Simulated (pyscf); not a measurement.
PySCF, gas phase, ωB97X-D3(BJ)/def2-SVP geometries. Correlated levels are frozen-core, on RHF or UHF. ΔMP2 is the change of the MP2 total energy from the triple- to the quadruple-zeta basis.

Problem. O=AsH + AsH₃ -> H₂As–O–AsH₂
Surface: singlet. Broken: As–H. Formed: As–O, As–H. Give ΔE‡ and ΔE from CCSD(T)/def2-TZVPP + ΔMP2(QZVPP), relative to the separated reactants.

Solution. ΔE‡ = 111.0 kJ/mol, ΔE = -132.6 kJ/mol. Zero-point energy shifts the barrier by +7.1 kJ/mol. It is an addition across a multiple bond or ene-type step, with an imaginary mode of 808i cm⁻¹. On the product side the descent ends in a point that may be a rotor saddle (no frequency run), 5.4 kJ/mol over the lowest minimum found and 239.6 kJ/mol under the saddle at ωB97X-D3(BJ)/def2-TZVP. At the saddle there is also a short As–As contact that neither side keeps. At ωB97X-D3(BJ)/def2-TZVP the barrier from the zero used here is 83.5 kJ/mol. O=AsH lies 31.2 kJ/mol over its isomer HO–As: [triplet] (electronic energy, ωB97M-D3(BJ)/def2-TZVP). H₂As–O–AsH₂ lies 49.2 kJ/mol over its isomer HO–AsH–AsH₂ (electronic energy, ωB97M-D3(BJ)/def2-TZVP). One saddle was located; it need not be the lowest between these sides. The CCSD(T) − MP2 part came from the unnamed code, without density fitting, on the same reference. The frozen core leaves the outer d or s,p core shells of the metals and heavy elements correlated in the MP2 and CC values, and def2-TZVPP describes them poorly, which can shift differences by a few kcal/mol. Elements up to Kr have no core potential and no relativistic terms here.
